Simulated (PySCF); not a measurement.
F4MoO, charge +1, doublet, at a GFN2-xTB geometry (such geometries of metal compounds can be far from the true shape) (the multiplicity is a formal guess) (core potentials on Mo).

The PySCF input:
```python
from pyscf import gto, scf, dft

mol = gto.M(
    atom='''
Mo    0.047004   -0.025919    0.044290
O     1.177714   -0.649422    1.109724
F    -1.151938    0.635209   -1.085436
F     0.024902    1.543591    0.788292
F     1.035474   -0.292906   -1.358933
F    -1.174645   -1.187673    0.462968
''',
    basis='def2-tzvpd',
    ecp={'Mo': 'def2-tzvpd'},
    charge=1,
    spin=1,
    verbose=4,
)

mf = dft.UKS(mol)
mf.xc = 'b3lyp'
mf = mf.density_fit(auxbasis='def2-universal-jkfit')
mf.kernel()
mf.analyze()
```

### Question
Give the <S^2> at the level PySCF with DF-B3LYP/def2-TZVPD.

### Answer
0.763

### Question
Give the total energy at the level DF-B3LYP/def2-TZVPD.

### Answer
-542.7355 Eh

### Question
Give the HOMO energy at the level DF-B3LYP/def2-TZVPD.

### Answer
-18.32 eV

### Question
What nuclear repulsion energy does DF-B3LYP/def2-TZVPD give?

### Answer
341.5329 Eh

### Question
Give the number of basis functions at the level DF-B3LYP/def2-TZVPD.

### Answer
240

These values belong to the state on which the SCF converged, which isn't shown to be the lowest.
